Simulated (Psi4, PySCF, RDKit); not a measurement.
Internal rotation in C₈H₇NS, SMILES c1sccc1-c1[nH]ccc1. Scanned: dihedral N3–C4–C5–C6; all other coordinates were relaxed at GFN2-xTB. Points at φ and −φ are mirror images. Heavy atoms are numbered in the order of the SMILES c1c[nH]c(-c2ccsc2)c1, hydrogens after them in the order of the atoms that carry them; the mirror image has the same energies with the sign of each dihedral reversed.

Methods: UFF // GFN2-xTB (RDKit); RKS-BP86/6-31G* = restricted BP86/6-31G*, spherical d, density fitting // GFN2-xTB in PySCF 2.14.0; MMFF94 // GFN2-xTB (RDKit); PBE-D3(BJ)/def2-SVP // GFN2-xTB (Psi4).

Energies relative to the lowest point of each profile, in kJ/mol; the last columns give the difference from PBE-D3(BJ):

```
φ / °   UFF  RKS-BP86/6-31G*  MMFF94  PBE-D3(BJ)/def2-SVP  UFF − PBE-D3(BJ)/def2-SVP  RKS-BP86/6-31G* − PBE-D3(BJ)/def2-SVP  MMFF94 − PBE-D3(BJ)/def2-SVP
-----  ----  ---------------  ------  -------------------  -------------------------  -------------------------------------  ----------------------------
-165    2.1              0.0     5.9                  0.0                        2.0                                    0.0                           5.8
-150    5.2              0.7    19.2                  1.2                        4.0                                   -0.5                          18.0
-135   11.5              3.5    38.7                  4.5                        7.0                                   -1.1                          34.2
-120   20.0              7.7    61.7                  9.4                       10.6                                   -1.7                          52.3
-105   28.1             12.1    83.4                 14.4                       13.7                                   -2.2                          69.0
-90    31.3             14.2    93.4                 16.6                       14.7                                   -2.5                          76.8
-75    27.1             12.1    83.5                 14.2                       12.9                                   -2.1                          69.3
-60    18.8              7.8    61.8                  9.3                        9.5                                   -1.5                          52.5
-45    10.4              4.0    38.7                  4.8                        5.5                                   -0.8                          33.9
-30     4.0              2.1    19.0                  2.3                        1.7                                   -0.2                          16.7
-15     0.8              2.1     5.2                  1.9                       -1.1                                    0.3                           3.4
0       0.0              2.6     0.0                  2.1                       -2.1                                    0.5                          -2.1
15      0.8              2.1     5.2                  1.9                       -1.1                                    0.3                           3.4
30      4.0              2.1    19.0                  2.3                        1.7                                   -0.2                          16.7
45     10.4              4.0    38.7                  4.8                        5.5                                   -0.8                          33.9
60     18.8              7.8    61.8                  9.3                        9.5                                   -1.5                          52.5
75     27.1             12.1    83.5                 14.2                       12.9                                   -2.1                          69.3
90     31.3             14.2    93.4                 16.6                       14.7                                   -2.5                          76.8
105    28.1             12.1    83.4                 14.4                       13.7                                   -2.2                          69.0
120    20.0              7.7    61.7                  9.4                       10.6                                   -1.7                          52.3
135    11.5              3.5    38.7                  4.5                        7.0                                   -1.1                          34.2
150     5.2              0.7    19.2                  1.2                        4.0                                   -0.5                          18.0
165     2.1              0.0     5.9                  0.0                        2.0                                    0.0                           5.8
180     1.4              0.2     0.8                  0.0                        1.4                                    0.2                           0.8
```

UFF is furthest from PBE-D3(BJ)/def2-SVP at -90 (14.7 kJ/mol, above); its mean absolute difference over the points is 7.0 kJ/mol.

RKS-BP86/6-31G* is furthest from PBE-D3(BJ)/def2-SVP at -90 (-2.5 kJ/mol, below); its mean absolute difference over the points is 1.1 kJ/mol.

MMFF94 is furthest from PBE-D3(BJ)/def2-SVP at -90 (76.8 kJ/mol, above); its mean absolute difference over the points is 36.1 kJ/mol.
